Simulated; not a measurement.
Reactions of `OB[SiH3]`.

Computed with an electronic-structure code on PBE0-D4/def2-TZVP structures; ΔE is electronic, products minus reactants. CCSD(T)/CBS adds triple-zeta CCSD(T) − MP2 to the extrapolated MP2 energy (def2 sets, frozen cores). This one scheme is used for every species. Elements past krypton have def2 core potentials. For Sn outer-core shells are correlated without core-valence functions, which leaves a few kJ/mol of doubt a bond. One conformer a species, not always the lowest.

**Question.** Order these by ΔE at CCSD(T)/CBS, lowest first. (Best estimate.)
A. `OB[SiH3]` + `F[SiH]1BC1` → `F[SiH]1CB1[SiH3]` + `BO`
B. `OB[SiH3]` + `FC[SiH3]` → `FC([SiH3])B[SiH3]` + H₂O
C. `OB[SiH3]` + `OB(O[SiH3])O[SiH3]` → `[SiH3]OB(O[SiH3])O[SiH3]` + `BO`
D. `OB[SiH3]` + `BO` → `BOB[SiH3]` + H₂O
E. `OB[SiH3]` + `[OH][SnH3]` → `OB[O][SnH3]` + SiH₄
F. `OB[SiH3]` + `NCS` → `OBNCS` + SiH₄
G. `OB[SiH3]` + dimethylamine → `CN(C)B[SiH3]` + H₂O
H. `OB[SiH3]` + `CS[Si]O` → `CS[Si]O[SiH3]` + `BO`

**Answer.** E (-180.4 kJ/mol), F (-147.4 kJ/mol), C (-126.4 kJ/mol), H (-115.4 kJ/mol), A (-42.3 kJ/mol), G (-30.6 kJ/mol), D (+32.1 kJ/mol), B (+111.5 kJ/mol).

Largest T1 diagnostic: 0.014, for `OB[SiH3]`.

Wall-clock times of runs on species here: PBE0-D4/def2-TZVP vibrational analysis (12 runs), 0.8 s to 2.1 min each. They ran on 2 to 4 threads of various AMD EPYC, Arm Neoverse and Intel Xeon processors (where recorded), plus one NVIDIA H100 GPU for one of the runs. Some shared hosts and GPUs; development build.
